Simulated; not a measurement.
Input (B3LYP-D3(BJ)/def2-TZVP):

Input:
```yaml
crystal:
  periodic: [false, false, false]
  atoms:
    - {symbol: C, position_ang: [1.53788800, -0.00507245, 0.00900371]}
    - {symbol: C, position_ang: [0.06007826, 0.06220676, -0.07739376]}
    - {symbol: C, position_ang: [-0.99362372, 0.71357322, 0.32251957]}
    - {symbol: C, position_ang: [-1.10452683, -0.84476233, -0.24609088]}
    - {symbol: H, position_ang: [1.80518062, -0.92399338, 0.55106033]}
    - {symbol: H, position_ang: [2.00061200, -0.08763088, -0.98291102]}
    - {symbol: H, position_ang: [1.97797608, 0.85910783, 0.52264672]}
    - {symbol: H, position_ang: [-1.28372466, 1.35963751, 1.14481047]}
    - {symbol: H, position_ang: [-1.49893834, -0.76279241, -1.28383829]}
basis:
  gaussian:
    orbitals: def2-TZVP
hamiltonian:
  xc: b3lyp
  dispersion: d3bj
total_charge: -1
phonons: {temperatures: {t_min: 298.15, t_max: 298.15, t_step: 100}}
```

Output:

```
Functional definition: B3LYP
integrals: 0.05 GiB planned
940 factors; their error is unknown
mean field: 0.60 GiB planned
mean field evaluation 1: about -4220.7211 eV, gradient 4.6e1 eV
mean field evaluation 2: about -4191.9070 eV, gradient 8.9e1 eV
mean field evaluation 4: about -4226.2076 eV, gradient 6.7e0 eV
mean field evaluation 8: about -4226.3778 eV, gradient 1.5e-1 eV
mean field evaluation 16: about -4226.3653 eV, gradient 8.6e-3 eV
mean field -4226.36530620 eV, -155.3160602696 hartree, gradient 2.3e-5 eV, S^2 0.000000; 0 other end points of the search recorded, 0 dependent functions left out
the calculation of the forces begins
reference -4226.36554695 eV, -155.3160691169 hartree; 15, 15 occupied and 139, 139 virtual orbitals, 940 factors
these checks for a lower state are left out or cut short: stability, starts, cluster_reference, orbital_swaps, neighbouring_geometries, increment
integrals: 0.05 GiB planned
940 factors; their error is unknown
mean field: 0.60 GiB planned
mean field -4226.36521215 eV, -155.3160568132 hartree, gradient 1.6e-6 eV, S^2 0.000000; 0 other end points of the search recorded, 0 dependent functions left out
the calculation of the forces begins
reference -4226.36545295 eV, -155.3160656625 hartree; 15, 15 occupied and 139, 139 virtual orbitals, 940 factors
these checks for a lower state are left out or cut short: stability, starts, cluster_reference, orbital_swaps, neighbouring_geometries, increment
integrals: 0.05 GiB planned
940 factors; their error is unknown
mean field: 0.60 GiB planned
mean field evaluation 32: about -4226.3651 eV, gradient 2.9e-4 eV
mean field -4226.36512225 eV, -155.3160535096 hartree, gradient 1.6e-6 eV, S^2 0.000000; 0 other end points of the search recorded, 0 dependent functions left out
the calculation of the forces begins
reference -4226.36536294 eV, -155.3160623546 hartree; 15, 15 occupied and 139, 139 virtual orbitals, 940 factors
these checks for a lower state are left out or cut short: stability, starts, cluster_reference, orbital_swaps, neighbouring_geometries, increment
integrals: 0.05 GiB planned
940 factors; their error is unknown
mean field: 0.60 GiB planned
mean field -4226.36514794 eV, -155.3160544536 hartree, gradient 1.6e-6 eV, S^2 0.000000; 0 other end points of the search recorded, 0 dependent functions left out
the calculation of the forces begins
reference -4226.36538876 eV, -155.3160633037 hartree; 15, 15 occupied and 139, 139 virtual orbitals, 940 factors
these checks for a lower state are left out or cut short: stability, starts, cluster_reference, orbital_swaps, neighbouring_geometries, increment
integrals: 0.05 GiB planned
940 factors; their error is unknown
mean field: 0.60 GiB planned
mean field -4226.36514766 eV, -155.3160544432 hartree, gradient 1.6e-6 eV, S^2 0.000000; 0 other end points of the search recorded, 0 dependent functions left out
the calculation of the forces begins
reference -4226.36538833 eV, -155.3160632876 hartree; 15, 15 occupied and 139, 139 virtual orbitals, 940 factors
these checks for a lower state are left out or cut short: stability, starts, cluster_reference, orbital_swaps, neighbouring_geometries, increment
integrals: 0.05 GiB planned
940 factors; their error is unknown
mean field: 0.60 GiB planned
mean field -4226.36515493 eV, -155.3160547105 hartree, gradient 1.6e-6 eV, S^2 0.000000; 0 other end points of the search recorded, 0 dependent functions left out
the calculation of the forces begins
reference -4226.36539565 eV, -155.3160635568 hartree; 15, 15 occupied and 139, 139 virtual orbitals, 940 factors
these checks for a lower state are left out or cut short: stability, starts, cluster_reference, orbital_swaps, neighbouring_geometries, increment
integrals: 0.05 GiB planned
[...]
these checks for a lower state are left out or cut short: stability, starts, cluster_reference, orbital_swaps, neighbouring_geometries, increment
integrals: 0.05 GiB planned
940 factors; their error is unknown
mean field: 0.60 GiB planned
mean field -4226.36527751 eV, -155.3160592154 hartree, gradient 1.6e-6 eV, S^2 0.000000; 0 other end points of the search recorded, 0 dependent functions left out
the calculation of the forces begins
reference -4226.36551829 eV, -155.3160680636 hartree; 15, 15 occupied and 139, 139 virtual orbitals, 940 factors
these checks for a lower state are left out or cut short: stability, starts, cluster_reference, orbital_swaps, neighbouring_geometries, increment
integrals: 0.05 GiB planned
940 factors; their error is unknown
mean field: 0.60 GiB planned
mean field -4226.36527066 eV, -155.3160589634 hartree, gradient 1.6e-6 eV, S^2 0.000000; 0 other end points of the search recorded, 0 dependent functions left out
the calculation of the forces begins
reference -4226.36551137 eV, -155.3160678096 hartree; 15, 15 occupied and 139, 139 virtual orbitals, 940 factors
these checks for a lower state are left out or cut short: stability, starts, cluster_reference, orbital_swaps, neighbouring_geometries, increment
integrals: 0.05 GiB planned
940 factors; their error is unknown
mean field: 0.60 GiB planned
mean field evaluation 320: about -4226.3653 eV, gradient 8.4e-3 eV
mean field -4226.36527440 eV, -155.3160591010 hartree, gradient 1.6e-6 eV, S^2 0.000000; 0 other end points of the search recorded, 0 dependent functions left out
the calculation of the forces begins
reference -4226.36551516 eV, -155.3160679485 hartree; 15, 15 occupied and 139, 139 virtual orbitals, 940 factors
these checks for a lower state are left out or cut short: stability, starts, cluster_reference, orbital_swaps, neighbouring_geometries, increment
integrals: 0.05 GiB planned
940 factors; their error is unknown
mean field: 0.60 GiB planned
mean field -4226.36530845 eV, -155.3160603522 hartree, gradient 1.6e-6 eV, S^2 0.000000; 0 other end points of the search recorded, 0 dependent functions left out
the calculation of the forces begins
reference -4226.36554919 eV, -155.3160691992 hartree; 15, 15 occupied and 139, 139 virtual orbitals, 940 factors
these checks for a lower state are left out or cut short: stability, starts, cluster_reference, orbital_swaps, neighbouring_geometries, increment
integrals: 0.05 GiB planned
940 factors; their error is unknown
mean field: 0.59 GiB planned
mean field -4226.36528465 eV, -155.3160594776 hartree, gradient 1.6e-6 eV, S^2 0.000000; 0 other end points of the search recorded, 0 dependent functions left out
the calculation of the forces begins
reference -4226.36552538 eV, -155.3160683243 hartree; 15, 15 occupied and 139, 139 virtual orbitals, 940 factors
these checks for a lower state are left out or cut short: stability, starts, cluster_reference, orbital_swaps, neighbouring_geometries, increment
integrals: 0.05 GiB planned
940 factors; their error is unknown
mean field: 0.60 GiB planned
mean field -4226.36524849 eV, -155.3160581486 hartree, gradient 1.6e-6 eV, S^2 0.000000; 0 other end points of the search recorded, 0 dependent functions left out
the calculation of the forces begins
reference -4226.36548925 eV, -155.3160669965 hartree; 15, 15 occupied and 139, 139 virtual orbitals, 940 factors
these checks for a lower state are left out or cut short: stability, starts, cluster_reference, orbital_swaps, neighbouring_geometries, increment
integrals: 0.05 GiB planned
940 factors; their error is unknown
mean field: 0.60 GiB planned
mean field -4226.36526444 eV, -155.3160587349 hartree, gradient 1.6e-6 eV, S^2 0.000000; 0 other end points of the search recorded, 0 dependent functions left out
the calculation of the forces begins
reference -4226.36550513 eV, -155.3160675801 hartree; 15, 15 occupied and 139, 139 virtual orbitals, 940 factors
these checks for a lower state are left out or cut short: stability, starts, cluster_reference, orbital_swaps, neighbouring_geometries, increment
integrals: 0.05 GiB planned
940 factors; their error is unknown
mean field: 0.60 GiB planned
mean field evaluation 352: about -4226.3778 eV, gradient 3.2e-4 eV
mean field -4226.36523153 eV, -155.3160575253 hartree, gradient 1.6e-6 eV, S^2 0.000000; 0 other end points of the search recorded, 0 dependent functions left out
the calculation of the forces begins
reference -4226.36547233 eV, -155.3160663746 hartree; 15, 15 occupied and 139, 139 virtual orbitals, 940 factors
these checks for a lower state are left out or cut short: stability, starts, cluster_reference, orbital_swaps, neighbouring_geometries, increment
integrals: 0.05 GiB planned
940 factors; their error is unknown
mean field: 0.60 GiB planned
mean field -4226.36526791 eV, -155.3160588623 hartree, gradient 1.6e-6 eV, S^2 0.000000; 0 other end points of the search recorded, 0 dependent functions left out
the calculation of the forces begins
reference -4226.36550864 eV, -155.3160677089 hartree; 15, 15 occupied and 139, 139 virtual orbitals, 940 factors
these checks for a lower state are left out or cut short: stability, starts, cluster_reference, orbital_swaps, neighbouring_geometries, increment
integrals: 0.05 GiB planned
940 factors; their error is unknown
mean field: 0.60 GiB planned
mean field -4226.36530224 eV, -155.3160601240 hartree, gradient 1.6e-6 eV, S^2 0.000000; 0 other end points of the search recorded, 0 dependent functions left out
the calculation of the forces begins
reference -4226.36554300 eV, -155.3160689717 hartree; 15, 15 occupied and 139, 139 virtual orbitals, 940 factors
these checks for a lower state are left out or cut short: stability, starts, cluster_reference, orbital_swaps, neighbouring_geometries, increment
integrals: 0.05 GiB planned
940 factors; their error is unknown
mean field: 0.60 GiB planned
mean field -4226.36528133 eV, -155.3160593558 hartree, gradient 1.6e-6 eV, S^2 0.000000; 0 other end points of the search recorded, 0 dependent functions left out
the calculation of the forces begins
reference -4226.36552206 eV, -155.3160682021 hartree; 15, 15 occupied and 139, 139 virtual orbitals, 940 factors
these checks for a lower state are left out or cut short: stability, starts, cluster_reference, orbital_swaps, neighbouring_geometries, increment
integrals: 0.05 GiB planned
940 factors; their error is unknown
mean field: 0.60 GiB planned
mean field evaluation 384: about -4226.3653 eV, gradient 1.1e-6 eV
mean field -4226.36530373 eV, -155.3160601788 hartree, gradient 1.6e-6 eV, S^2 0.000000; 0 other end points of the search recorded, 0 dependent functions left out
the calculation of the forces begins
reference -4226.36554450 eV, -155.3160690268 hartree; 15, 15 occupied and 139, 139 virtual orbitals, 940 factors
these checks for a lower state are left out or cut short: stability, starts, cluster_reference, orbital_swaps, neighbouring_geometries, increment
integrals: 0.05 GiB planned
940 factors; their error is unknown
mean field: 0.60 GiB planned
mean field -4226.36522673 eV, -155.3160573492 hartree, gradient 1.6e-6 eV, S^2 0.000000; 0 other end points of the search recorded, 0 dependent functions left out
the calculation of the forces begins
reference -4226.36546745 eV, -155.3160661952 hartree; 15, 15 occupied and 139, 139 virtual orbitals, 940 factors
these checks for a lower state are left out or cut short: stability, starts, cluster_reference, orbital_swaps, neighbouring_geometries, increment
integrals: 0.05 GiB planned
940 factors; their error is unknown
mean field: 0.60 GiB planned
mean field -4226.36524856 eV, -155.3160581515 hartree, gradient 1.6e-6 eV, S^2 0.000000; 0 other end points of the search recorded, 0 dependent functions left out
the calculation of the forces begins
reference -4226.36548934 eV, -155.3160670000 hartree; 15, 15 occupied and 139, 139 virtual orbitals, 940 factors
Total energy: -4226.62197738 eV, -155.3254927615 hartree
Atom 0 at     1.537888    -0.005072     0.009004 Å, force     0.000389     0.000357     0.000341 eV/Å
Atom 1 at     0.060078     0.062207    -0.077394 Å, force    -0.001080    -0.000616    -0.000534 eV/Å
Atom 2 at    -0.993624     0.713573     0.322520 Å, force     0.000478     0.000342    -0.000685 eV/Å
Atom 3 at    -1.104527    -0.844762    -0.246091 Å, force    -0.000161     0.000313    -0.000465 eV/Å
Atom 4 at     1.805181    -0.923993     0.551060 Å, force     0.000002    -0.000039     0.000137 eV/Å
Atom 5 at     2.000612    -0.087631    -0.982911 Å, force    -0.000018    -0.000014    -0.000028 eV/Å
Atom 6 at     1.977976     0.859108     0.522647 Å, force    -0.000231     0.000047    -0.000018 eV/Å
Atom 7 at    -1.283725     1.359638     1.144810 Å, force     0.000302    -0.000145     0.000696 eV/Å
Atom 8 at    -1.498938    -0.762792    -1.283838 Å, force     0.000320    -0.000247     0.000556 eV/Å
Dipole moment:     0.992634     0.581649     0.033491 e Å
Vibrations: 176.69 202.66 269.15 355.49 533.81 791.09 845.66 958.62 1014.14 1072.79 1119.98 1224.15 1364.77 1456.94 1477.67 1761.38 2721.22 2946.96 2990.77 3009.56 3106.23 cm⁻¹, zero-point energy 1.822552 eV
```

It need not be the lowest isomer of its formula. Whether it binds its extra electron was not tested at this geometry.
